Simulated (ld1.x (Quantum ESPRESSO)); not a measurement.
**BP86 RRKJ dataset for polonium, scalar-relativistic all-electron reference.**

Po, norm-conserving RRKJ (Kleinman–Bylander form), made with ld1.x (Quantum ESPRESSO) 7.5 (BP86, scalar-relativistic). Core [Xe] 4f14, reference 5d10 6s2 6p4. Waves: 6s (bound): rc 1.60 bohr; 5d (bound): rc 1.30 bohr; 6p (bound): rc 2.55 bohr. Local part: the p channel. Core correction: a·sin(br)/r model core inside 1.15 bohr.

- Cutoffs needed: 100 Ry and 160 Ry (the cutoffs (Ry, on a coarse ladder) from which the occupation-weighted sum of valence levels, in a spherical-Bessel basis at the reference potential, stays within 10 and 1 mRy of its value at 400 Ry)
- Ghost test: no extra level below or beside the all-electron valence levels (s, d, p, f tested) (spherical-Bessel basis up to 400 Ry, 20 bohr box)
- Largest excitation error: -256 meV (all-electron minus pseudo) for 5d9 6s2 6p5, out of 7 test configurations

The calculation behind this needed 1.4 s (wall time) on one thread (processor not recorded).
